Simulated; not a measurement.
`[CH3][In]([F])[O][SiH3]` and `[CH3][In]([F])[SeH]` differ in one atom or group.

PBE0-D4/def2-TZVP geometries, multiplicity 1. Each molecule was computed in one conformer, which needn't be the lowest.

Elements past krypton have def2 core potentials. Scalar relativity is left out up to krypton.

```json
{"property": "LUMO energy (B3LYP/def2-TZVPP) / eV", "`[CH3][In]([F])[O][SiH3]`": "-1.90"}
{"property": "size of the dipole moment (PBE/def2-TZVPP) / D", "`[CH3][In]([F])[O][SiH3]`": "3.92"}
{"property": "HOMO–LUMO gap (ωB97M-V/def2-TZVPP) / eV", "`[CH3][In]([F])[O][SiH3]`": "10.84"}
{"property": "LUMO energy (ωB97M-V/def2-TZVPP) / eV", "`[CH3][In]([F])[O][SiH3]`": "0.21"}
{"property": "HOMO energy (B3LYP/def2-TZVPP) / eV", "`[CH3][In]([F])[O][SiH3]`": "-8.13"}
{"property": "size of the dipole moment (ωB97M-V/def2-TZVPP) / D", "`[CH3][In]([F])[O][SiH3]`": "4.02"}
```

Give the same properties after the change, and the shifts. (Best estimate.)

The calculation gave: 
```json
{"property": "LUMO energy (B3LYP/def2-TZVPP) / eV", "`[CH3][In]([F])[SeH]`": "-1.62", "shift": "0.28"}
{"property": "size of the dipole moment (PBE/def2-TZVPP) / D", "`[CH3][In]([F])[SeH]`": "2.84", "shift": "-1.08"}
{"property": "HOMO–LUMO gap (ωB97M-V/def2-TZVPP) / eV", "`[CH3][In]([F])[SeH]`": "9.79", "shift": "-1.05"}
{"property": "LUMO energy (ωB97M-V/def2-TZVPP) / eV", "`[CH3][In]([F])[SeH]`": "0.33", "shift": "0.12"}
{"property": "HOMO energy (B3LYP/def2-TZVPP) / eV", "`[CH3][In]([F])[SeH]`": "-7.09", "shift": "1.04"}
{"property": "size of the dipole moment (ωB97M-V/def2-TZVPP) / D", "`[CH3][In]([F])[SeH]`": "2.94", "shift": "-1.08"}
```

With PBE0 the HOMO rises by 1.02 eV and the LUMO rises by 0.26 eV, so the gap narrows by about 0.76 eV. PBE moves the HOMO by 0.75 eV and ωB97M-V by 1.16 eV. Dipoles are sizes alone; their direction can turn.

B3LYP here is the variant with VWN-RPA as its local correlation; programs differ in this.

Spin–orbit coupling is left out; it splits and shifts lone-pair levels of the heavy atoms by tenths of an eV.

Positive LUMOs are unbound, so they and the gaps depend on the basis.

Wall times of runs on species here (8 to 11 atoms): PBE0-D4/def2-TZVPP single point (2 runs), 3.3 to 9.5 s each on 2 to 4 threads; B97M-V/def2-TZVPP single point (2 runs), 9 to 21 s each on 2 to 4 threads; wB97M-V/def2-TZVPP single point (2 runs), 12 to 29 s each on 2 to 4 threads; PBE0-D4/def2-TZVP relaxation (2 runs), 33 s to 1.8 min each on 2 to 4 threads, plus one NVIDIA H100 GPU for one of the runs; PBE0-D4/def2-TZVP vibrational analysis (2 runs), 1.9 to 3.1 min each on 2 to 4 threads, plus one NVIDIA H100 GPU for one of the runs. The processor wasn't recorded. Some GPUs were shared, so the times are rough. The program was a development build.
